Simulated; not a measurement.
Isolated molecules relaxed with PBE0-D4/def2-TZVP; ΔE leaves out vibrations. CCSD(T)/CBS adds triple-zeta CCSD(T) − MP2 to the extrapolated MP2 energy (def2 sets, frozen cores). This one scheme is used for every species. For Ge outer-core shells are correlated without core-valence functions, which leaves a few kJ/mol of doubt a bond. Scalar relativity is left out up to krypton. One conformer a species, not always the lowest.

Reaction (formal exchange of groups at the Si–N bond): `N[SiH2]CCl` + `C#[C][GeH3]` → `ClC[SiH2][GeH3]` + `C#CN`

| level | ΔE (kcal/mol) |
| --- | --- |
| HF/def2-TZVPP | 29.7 |
| CCSD(T)/def2-TZVPP | 27.5 |

(1) What does CCSD(T)/CBS give? (Estimate.)

Largest T1 diagnostic among the species: 0.012.

Answers

(1) Computed: +27.2 kcal/mol. The listed levels differ from it by 2.5, 0.3 kcal/mol.

From PBE to PBE0 (25 % exact exchange), in def2-TZVPP and without D4, ΔE moves by +1.9 kcal/mol.

CCSD(T)/CBS has its own doubt, a few kJ/mol and more with outer-core shells, so smaller differences from it don't rank the levels.

Wall-clock times of runs on species here (6 to 11 atoms): PBE0-D4/def2-TZVPP single point (4 runs), 0.6 to 4.4 s each on 2 to 4 threads; PBE0-D4/def2-TZVP vibrational analysis (3 runs), 15 to 98 s each on 2 threads. They ran on Arm Neoverse V1 or Intel Xeon 6975P-C (where recorded). Some hosts were shared, and the program was a development build.
